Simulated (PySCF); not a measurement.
Compound: C5H8GeN2.
Z-matrix (Å and degrees, PBE0-D3(BJ)/def2-SVP geometry), rows numbered from 1:
```
N 
Ge  1  1.8310
C   2  1.9616  1  102.71
C   3  1.3992  2  124.32  1  -151.76
C   4  1.3927  3  119.10  2  -179.61
C   5  1.3923  4  118.63  3    -0.20
C   6  1.3947  5  118.27  4    -0.12
N   7  1.3298  6  123.25  5     0.30
H   1  1.0214  2  107.46  3   -25.48
H   1  1.0159  2  115.49  3  -147.12
H   2  1.5425  1  111.64  3  -118.17
H   2  1.5504  1  114.23  3   118.73
H   4  1.0931  3  120.23  2     0.75
H   5  1.0932  4  120.67  3  -179.95
H   6  1.0921  5  121.35  4  -179.88
H   7  1.0962  6  120.28  5  -179.64
```

All values: PBE0/pcSseg-1 (PySCF, non-relativistic), on one gas-phase PBE0-D3(BJ)/def2-SVP geometry that isn't relaxed in the solvent. The solvent is an IEF-PCM continuum (Bondi radii, 1.10 Å for H, scaled by 1.2). Only the electrostatic response of the medium enters. Spin–orbit coupling is left out although an atom past zinc is present.

| run | E − E(gas) (kcal/mol) | HOMO (eV) | HOMO–LUMO gap (eV) | dipole (D) |
| --- | --- | --- | --- | --- |
| gas | 0.00 | -6.96 | 5.91 | 2.28 |
| P | -6.26 | -7.22 | 6.20 | 3.09 |
| Q | -4.41 | -7.14 | 6.13 | 2.84 |

Question: The runs were made in acetonitrile and chloroform. Which run belongs to which solvent?

Answer: P = acetonitrile, Q = chloroform. The dielectric constants are 4.711 (chloroform), 35.69 (acetonitrile), and the energy falls further as ε rises. In this model the ground state sees the solvent through ε alone.

Question: How constant is the ratio of the lowering to (ε − 1)/(2ε + 1)?

Answer: 
| solvent | (ε − 1)/(2ε + 1) | E − E(gas) (kcal/mol) | ratio (kcal/mol) | polarisation term (kcal/mol) |
| --- | --- | --- | --- | --- |
| chloroform | 0.356 | -4.41 | -12.4 | -4.88 |
| acetonitrile | 0.479 | -6.26 | -13.1 | -7.25 |

The ratio changes by +5.4 % in size from chloroform to acetonitrile. The polarisation term is half the interaction of the solute with the induced surface charges.

Time and hardware: 3 timed runs behind this (PBE0/pcSseg-1 NMR shielding; inputs of 16 atoms) took 54 to 61 s of wall time each, on one thread of Arm Neoverse N1. The hosts were shared, so the times are rough.
